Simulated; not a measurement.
Starting geometry of a relaxation: C2H7AlO (intended: SMILES CC[O][AlH2]), positions of C2 and O3 exchanged.

```xyz
11

C     -1.5155     0.9488    -0.0635
C      0.6932     0.2456    -0.6282
O     -0.3827    -0.0212     0.2362
Al     2.0874    -0.9279    -0.2792
H     -1.8520     0.8273    -1.1150
H     -2.3719     0.7473     0.6142
H     -1.1721     1.9938     0.0911
H     -0.7649    -1.0569     0.0851
H     -0.0803     0.1178     1.2996
H      3.1990    -0.5458     0.8016
H      2.1598    -2.3288    -1.0419
```
Charge 0, spin multiplicity 1.

**Question.** Describe the outcome of relaxing it with PBE0-D3(BJ)/def2-TZVP, restricted.

**Answer.** After 32 energy evaluations the energy has fallen by 190.6 kcal/mol and it rearranges. Against the start: No longer counted as bonds: O3–H9 (1.11 → 2.10 Å). Newly counted as bonds: C2–H9 (2.08 → 1.09 Å). The end point (C1): minimum.

Final geometry:
```xyz
11

C     -1.5014     0.7846    -0.3296
C      0.5900    -0.1575     0.7025
O     -0.7484    -0.3945     0.0224
Al     2.1010    -0.7569    -0.1845
H     -2.4281     0.4664    -0.8105
H     -1.6933     1.3769     0.5657
H     -0.8622     1.3341    -1.0141
H     -1.2798    -1.0050     0.5483
H      0.3661     0.3812     1.6202
H      3.5346    -0.5417     0.4736
H      1.9215    -1.4876    -1.5940
```

Another start of this set ends 113.4 kcal/mol lower at this level (the intended structure, SMILES CC[O][AlH2]; C1). Bonds are judged by distance (1.2 times the sum of covalent radii, 1.32 for bridging hydrogen, 1.5 where pieces are held stiffly; atoms across a flat four-ring of two O, N, S or halogen bridges, and doubly bridged s-block atoms, are not joined).
